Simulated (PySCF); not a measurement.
Mean polarisability (bohr³) of eight silicon and germanium compounds: PBE beside r2SCAN, computed with PySCF for isolated molecules in the bases named; differences from unrounded values. The eight are the first of their class met in an unordered collection, after screening for sound electronic states; none was chosen by its value. Each molecule has one DFT geometry for both levels.

```csv
molecule,basis,r2SCAN,PBE,difference
"C₄H₁₀Si₂, SMILES C=C[SiH2]/C=C/[SiH3]",def2-TZVP,108.2,111.0,2.8
"C₃H₆OSi, SMILES [SiH3][C@@H]1C=CO1",def2-TZVP,63.7,65.2,1.5
"CH6O3Si2, SMILES C([SiH2]O)(=O)[SiH2]O",def2-TZVP,73.8,77.1,3.2
"C2H5FO2Si, SMILES C[Si@H](F)OC=O",def2-TZVP,52.6,54.5,1.9
"AsF₃GeH₂, SMILES [F][Ge]([F])([F])[AsH2]",def2-TZVP,57.7,59.4,1.7
"CH5ClFNSi, SMILES Cl[Si@H](CN)F",def2-TZVP,57.2,59.3,2.0
"Si(H)(Cl)(Et)(NH2) (C2H8ClNSi), SMILES CC[SiH](N)Cl",def2-TZVP,69.5,71.6,2.1
"C₂H₁₀N₂Si₂, SMILES C/C(=N\[SiH3])[SiH2]N",def2-TZVP,96.9,100.3,3.4
```

PBE lies below r2SCAN in 0 and above it in 8 of the eight; the mean signed difference is 2.3 and the largest 3.4 bohr³.
